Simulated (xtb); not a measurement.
C3H7O2, charge -1, singlet, from a rough starting geometry (a state made from the parent by changing its charge); GFN2-xTB (xtb).

xtb was given this input:
```
$ xtb mol.xyz --gfn 2 --chrg -1 --opt vtight --json

# file mol.xyz
12

C      1.63118579     0.23905006     0.00649710
O      0.83906939    -0.73726980    -0.52574985
C     -0.53658022    -0.35886112    -0.72351618
C     -1.34993952    -0.09175910     0.59467819
O     -2.63077536     0.16483896     0.28259129
H      1.52049979     1.24235137    -0.48117148
H      1.38508965     0.39164814     1.04691613
H      2.70665529    -0.10147853    -0.08070093
H     -0.97311788    -1.17446295    -1.25626981
H     -0.62858238     0.57619612    -1.36676983
H     -1.10000955    -0.98864787     1.33739976
H     -0.83707350     0.80071873     1.13431009
```

What the program printed (banner, timings and long lists left out):

```
   ID    Z sym.   atoms
    1    6 C      1, 3, 4
    2    8 O      2, 5
    3    1 H      6-12

           -------------------------------------------------
          |                Calculation Setup                |
           -------------------------------------------------

           -------------------------------------------------
          |                 G F N 2 - x T B                 |
           -------------------------------------------------

          ...................................................
          :                      SETUP                      :
          :.................................................:
          :  # basis functions                  27          :
          :  # atomic orbitals                  27          :
          :  # shells                           17          :
          :  # electrons                        32          :
          :  max. iterations                   250          :
          :  Hamiltonian                  GFN2-xTB          :
          :  restarted?                      false          :
          :  GBSA solvation                  false          :
          :  PC potential                    false          :
          :  electronic temp.          300.0000000     K    :
          :  accuracy                    1.0000000          :
          :  -> integral cutoff          0.2500000E+02      :
          :  -> integral neglect         0.1000000E-07      :
          :  -> SCF convergence          0.1000000E-05 Eh   :
          :  -> wf. convergence          0.1000000E-03 e    :
          :  Broyden damping             0.4000000          :
          :  net charge                         -1          :
          :  unpaired electrons                  0          :
          ...................................................

 iter      E             dE          RMSdq      gap      omega  full diag
   1    -18.2703747 -0.182704E+02  0.523E+00   11.03       0.0  T
   2    -18.3888539 -0.118479E+00  0.249E+00    8.59       1.0  T
   3    -18.3916949 -0.284103E-02  0.135E+00    7.93       1.0  T
   4    -18.3920633 -0.368352E-03  0.278E-01    7.48       1.0  T
   5    -18.3921743 -0.111052E-03  0.890E-02    7.70       1.0  T
   6    -18.3921845 -0.101991E-04  0.384E-02    7.69       1.0  T
   7    -18.3921861 -0.151833E-05  0.920E-03    7.70       3.1  T
   8    -18.3921862 -0.985725E-07  0.320E-03    7.70       9.0  T
   9    -18.3921862 -0.241913E-07  0.139E-03    7.70      20.7  T
  10    -18.3921862 -0.612809E-08  0.550E-04    7.70      52.5  T
  11    -18.3921862 -0.672198E-09  0.257E-04    7.70     112.3  T

   *** convergence criteria satisfied after 11 iterations ***

         :::::::::::::::::::::::::::::::::::::::::::::::::::::
         ::                     SUMMARY                     ::
         :::::::::::::::::::::::::::::::::::::::::::::::::::::
         :: total energy             -18.260738219802 Eh    ::
         :: gradient norm              0.073977644561 Eh/a0 ::
         :: HOMO-LUMO gap              7.699751822483 eV    ::
         ::.................................................::
         :: SCC energy               -18.392182718614 Eh    ::
         :: -> isotropic ES            0.210928767911 Eh    ::
         :: -> anisotropic ES          0.005968038644 Eh    ::
         :: -> anisotropic XC         -0.002290838029 Eh    ::
         :: -> dispersion             -0.006803761374 Eh    ::
         :: repulsion energy           0.131444498812 Eh    ::
         :: add. restraining           0.000000000000 Eh    ::
         :: total charge              -1.000000000000 e     ::
         :::::::::::::::::::::::::::::::::::::::::::::::::::::

      -----------------------------------------------------------
     |                   =====================                   |
     |                        A N C O P T                        |
     |                   =====================                   |
     |               Approximate Normal Coordinate               |
     |                Rational Function Optimizer                |
      -----------------------------------------------------------
      -----------------------------------------------------------
     |                   =====================                   |
     |                        A N C O P T                        |
     |                   =====================                   |
     |               Approximate Normal Coordinate               |
     |                Rational Function Optimizer                |
      -----------------------------------------------------------

          ...................................................
          :                      SETUP                      :
          :.................................................:
          :   optimization level         verytight          :
          :   max. optcycles                   240          :
          :   ANC micro-cycles                  20          :
          :   degrees of freedom                30          :
          :.................................................:
          :   RF solver                   davidson          :
          :   write xtbopt.log                true          :
          :   linear?                        false          :
          :   energy convergence         0.1000000E-06 Eh   :
          :   grad. convergence          0.2000000E-03 Eh/α :
          :   maxmium RF displ.          1.0000000          :
          :   Hlow (freq-cutoff)         0.1000000E-01      :
          :   Hmax (freq-cutoff)         5.0000000          :
          :   S6 in model hess.         20.0000000          :
          ...................................................

generating ANC from exact Hessian ...
Using Lindh-Hessian (1995)
 Shifting diagonal of input Hessian by    6.3795202923297122E-003
 Lowest  eigenvalues of input Hessian
    0.000000    0.000000    0.000000    0.000000    0.000000    0.000000
[...]
 * total energy  :   -18.2678014 Eh     change       -0.5604341E-03 Eh
 * total energy  :   -18.2679714 Eh     change       -0.1700153E-03 Eh
 * total energy  :   -18.2679988 Eh     change       -0.2742086E-04 Eh
 * total energy  :   -18.2680076 Eh     change       -0.8782146E-05 Eh
 * total energy  :   -18.2680097 Eh     change       -0.2058676E-05 Eh
 * total energy  :   -18.2680115 Eh     change       -0.1815163E-05 Eh
 * total energy  :   -18.2680129 Eh     change       -0.1399612E-05 Eh
 * total energy  :   -18.2680137 Eh     change       -0.8072447E-06 Eh
 * total energy  :   -18.2680143 Eh     change       -0.6240224E-06 Eh
 * total energy  :   -18.2680147 Eh     change       -0.3665654E-06 Eh
 * total energy  :   -18.2680148 Eh     change       -0.1416403E-06 Eh
 * total energy  :   -18.2680149 Eh     change       -0.4288497E-07 Eh
   *** GEOMETRY OPTIMIZATION CONVERGED AFTER 14 ITERATIONS ***
         :: total energy             -18.268014855659 Eh    ::
[...]
         :: HOMO-LUMO gap              7.871051216789 eV    ::
         ::.................................................::
         :: SCC energy               -18.410708922063 Eh    ::
         :: -> isotropic ES            0.210188021579 Eh    ::
         :: -> anisotropic ES          0.004132411312 Eh    ::
         :: -> anisotropic XC         -0.003302646600 Eh    ::
         :: -> dispersion             -0.006806582322 Eh    ::
         :: repulsion energy           0.142694066404 Eh    ::
         :: add. restraining           0.000000000000 Eh    ::
         :: total charge              -1.000000000000 e     ::
         :::::::::::::::::::::::::::::::::::::::::::::::::::::

           -------------------------------------------------
          |                Property Printout                |
           -------------------------------------------------

    * Orbital Energies and Occupations

         #    Occupation            Energy/Eh            Energy/eV
      -------------------------------------------------------------
         1        2.0000           -0.5439099             -14.8005
       ...           ...                  ...                  ...
         4        2.0000           -0.4036198             -10.9831
         5        2.0000           -0.3971861             -10.8080
         6        2.0000           -0.3954180             -10.7599
         7        2.0000           -0.3715921             -10.1115
         8        2.0000           -0.3492322              -9.5031
         9        2.0000           -0.3196642              -8.6985
        10        2.0000           -0.3166879              -8.6175
        11        2.0000           -0.2894096              -7.8752
        12        2.0000           -0.2573747              -7.0035
        13        2.0000           -0.2443147              -6.6481
        14        2.0000           -0.2275828              -6.1928
        15        2.0000           -0.1028327              -2.7982
        16        2.0000           -0.0999531              -2.7199 (HOMO)
        17                          0.1893027               5.1512 (LUMO)
        18                          0.2520550               6.8588
        19                          0.2584146               7.0318
        20                          0.2892909               7.8720
        21                          0.3055728               8.3151
        22                          0.3205957               8.7239
        23                          0.3325613               9.0495
        24                          0.3505998               9.5403
        25                          0.3712646              10.1026
        26                          0.4288457              11.6695
        27                          0.5962837              16.2257
      -------------------------------------------------------------
                  HL-Gap            0.2892558 Eh            7.8711 eV
             Fermi-level            0.0446748 Eh            1.2157 eV

     #   Z          covCN         q      C6AA      α(0)
     1   6 C        3.647     0.070    19.720     6.381
     2   8 O        1.698    -0.354    19.958     6.032
     3   6 C        3.689     0.066    19.652     6.345
     4   6 C        3.647     0.185    17.945     6.087
     5   8 O        0.855    -0.765    30.545     7.410
     6   1 H        0.923     0.006     2.964     2.692
     7   1 H        0.924     0.018     2.759     2.598
     8   1 H        0.924     0.014     2.820     2.626
     9   1 H        0.924     0.016     2.792     2.613
    10   1 H        0.923    -0.016     3.361     2.867
    11   1 H        0.912    -0.116     6.173     3.886
    12   1 H        0.911    -0.125     6.524     3.995

 Mol. C6AA /au·bohr⁶  :       1339.493724
 Mol. C8AA /au·bohr⁸  :      26331.580321
 Mol. α(0) /au        :         53.532228

Wiberg/Mayer (AO) data.
largest (>0.10) Wiberg bond orders for each atom

 ---------------------------------------------------------------------------
     #   Z sym  total        # sym  WBO       # sym  WBO       # sym  WBO
 ---------------------------------------------------------------------------
     1   6 C    3.973 --     2 O    1.019     8 H    0.982     6 H    0.975
                             7 H    0.974
     2   8 O    2.047 --     1 C    1.019     3 C    0.938
     3   6 C    3.894 --     9 H    0.976    10 H    0.973     2 O    0.938
                             4 C    0.911
     4   6 C    3.976 --     5 O    1.215    11 H    0.915     3 C    0.911
                            12 H    0.911
     5   8 O    1.424 --     4 C    1.215
     6   1 H    1.000 --     1 C    0.975
     7   1 H    1.000 --     1 C    0.974
     8   1 H    0.999 --     1 C    0.982
     9   1 H    1.000 --     3 C    0.976
    10   1 H    1.000 --     3 C    0.973
    11   1 H    0.986 --     4 C    0.915
    12   1 H    0.984 --     4 C    0.911
 ---------------------------------------------------------------------------

Topologies differ in total number of bonds
Writing topology from bond orders to xtbtopo.mol

molecular dipole:
                 x           y           z       tot (Debye)
 q only:        3.482       0.277      -0.525
   full:        3.916       0.377      -0.475      10.072
molecular quadrupole (traceless):
                xx          xy          yy          xz          yz          zz
 q only:      -16.657       2.762       8.567       5.757      -0.526       8.090
  q+dip:      -21.478       3.550      10.631       5.791      -1.341      10.847
   full:      -20.558       3.611      10.240       6.109      -1.085      10.317

optimized geometry written to: xtbopt.xyz

           -------------------------------------------------
          | TOTAL ENERGY              -18.268014855659 Eh   |
          | GRADIENT NORM               0.000028955004 Eh/α |
          | HOMO-LUMO GAP               7.871051216789 eV   |
           -------------------------------------------------
```
